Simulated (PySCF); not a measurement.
Computed with PySCF with TPSSh-D3(BJ)/def2-TZVP // BP86-D3(BJ)/def2-SVP. Gas-phase values, no solvent. 

Reference species: [Nb(Cl)5] (neutral, multiplicity 1).

| Item | Value |
|---|---|
| HOMO–LUMO gap | 3.69 eV |
| coordination number | 5 |
| mean distance from the central atom to its bonded neighbours | 2.309 Å |

After one change: the HOMO–LUMO gap rises by 0.32 eV; the coordination number stays essentially unchanged; the mean distance from the central atom to its bonded neighbours decreases by 0.106 Å.

What was changed between the two runs? The new species is one of these.
A) [Nb(Cl)(CH3)4]
B) [Nb(Cl)4(CH3)]
C) [Nb(Cl)3(CH3)2]
D) [Nb(Cl)2(CH3)3]

A, [Nb(Cl)(CH3)4]
